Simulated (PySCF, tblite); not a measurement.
Isomers of C7H12Si2, one GFN2-xTB conformer each. Single-point energies are computed at PBE0/pcSseg-1 (PySCF, gas phase, no added dispersion term), electronic only.

Problem. Rank them by PBE0/pcSseg-1 energy, lowest first (kcal/mol).
A. `[SiH3:1][CH2:2][SiH2:3][c:4]1[cH:5][cH:6][cH:7][cH:8][cH:9]1` with Si1–C2–Si3–C4 -77°, C2–Si3–C4–C5 6°
B. `[CH:1]#[C:2][C@@H:3]1[SiH2:4][CH:5]=[C:6]1[CH2:7][CH2:8][SiH3:9]` with C5–C6–C7–C8 -87°, C6–C7–C8–Si9 -179°
C. `C[C@@H]1[SiH2]C=C1C#CC[SiH3]`
D. `[CH:1]#[C:2][Si@@:3]1([SiH3:4])[CH2:5][CH2:6][CH2:7][C:8]1=[CH2:9]` with C2–Si3–C5–C6 88°, Si3–C5–C6–C7 41°, C5–C6–C7–C8 -47°, C6–C7–C8–C9 -150°

Solution. A (0.0), D (51.7), C (70.0), B (78.9).

As drawn, the lowest has an aromatic ring, which the highest lacks; the highest has a four-membered ring, a C≡C bond and a C=C bond outside aromatic rings, which the lowest lacks. GFN2-xTB itself gives, in the same order: 0.0, 58.0, 53.0, 61.1. Both levels put the same isomer lowest; measured from each level's own lowest isomer, the values differ by up to 17.8 kcal/mol (C#C[C@@H]1[SiH2]C=C1CC[SiH3]: 61.1 against 78.9).

Problem. Which frontier levels, dipoles and rotational constants go with these structures?

Solution. 
```
                      SMILES  HOMO (eV, PBE0/pcSseg-1)  LUMO (eV)  dipole (D)       A, B, C (MHz)
       [SiH3]C[SiH2]c1ccccc1                     -7.37      -0.58        0.65  2371, 617.0, 518.8
   C#C[Si@@]1([SiH3])CCCC1=C                     -7.37      -0.49        0.65  1247, 933.5, 819.6
C[C@@H]1[SiH2]C=C1C#CC[SiH3]                     -6.63      -0.90        1.27  2961, 422.4, 402.1
C#C[C@@H]1[SiH2]C=C1CC[SiH3]                     -7.13      -0.31        0.76  2052, 610.1, 503.7
```

Problem. What happens when harmonic zero-point energies from GFN2-xTB frequencies are added?

Solution. 
| SMILES | ZPE (kcal/mol) | electronic (kcal/mol) | with ZPE (kcal/mol) |
| --- | --- | --- | --- |
| [SiH3]C[SiH2]c1ccccc1 | 97.2 | 0.0 | 0.0 |
| C#C[Si@@]1([SiH3])CCCC1=C | 99.3 | 51.7 | 53.8 |
| C[C@@H]1[SiH2]C=C1C#CC[SiH3] | 95.7 | 70.0 | 68.5 |
| C#C[C@@H]1[SiH2]C=C1CC[SiH3] | 95.5 | 78.9 | 77.3 |

The zero-point energies span 3.8 kcal/mol. The order is unchanged.

Wall time of the runs with 21 atoms in the input: PBE0/pcSseg-1 NMR shielding in PySCF (4 runs), 47 s to 1.7 min each. They ran on one thread of various Arm Neoverse and Intel Xeon processors. The hosts were shared, so the times are rough.
